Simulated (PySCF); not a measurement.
Problem. Give a PBE0-D3(BJ)/def2-SVP geometry of `C=C(C)C=[Se]`.

Solution. 
Z-matrix in Å and degrees, rows numbered from 1:
```
C 
C   1  1.3516
C   2  1.4967  1  122.63
C   2  1.4528  1  117.47  3  -179.93
Se  4  1.7644  2  126.55  1  -179.95
H   1  1.0934  2  121.67  3    -0.13
H   1  1.0937  2  121.00  3   179.90
H   3  1.1010  2  110.50  1  -120.33
H   3  1.1007  2  110.55  1   122.58
H   3  1.0981  2  111.29  1     1.06
H   4  1.0991  2  114.78  1    -0.01
```

Of the pairs four or more bonds apart, H7···H11 is among the closest relative to their van der Waals radii: 2.27 Å, 95 % of the sum of Bondi's values. The 3 C–C bonds span 1.352 Å (C1=C2, drawn double) to 1.497 Å (C2–C3, drawn single), a spread of 0.145 Å. The 5 heavy atoms lie in one plane (0.000 Å rms).

Method: PBE0-D3(BJ)/def2-SVP geometry optimisation, gas phase (PySCF 2.14.0).

Point group: Cs (tolerance 0.08 Å). Not checked by PBE0-D3(BJ)/def2-SVP frequencies. One conformer, not necessarily the lowest (C1–C2–C4–Se5 180°).

The PBE0-D3(BJ)/def2-SVP geometry optimisation behind this (11 atoms in its input) took 42 s on one thread of Arm Neoverse V2, with a peak memory of 0.5 GiB. The host was shared with other jobs, which can slow a run.
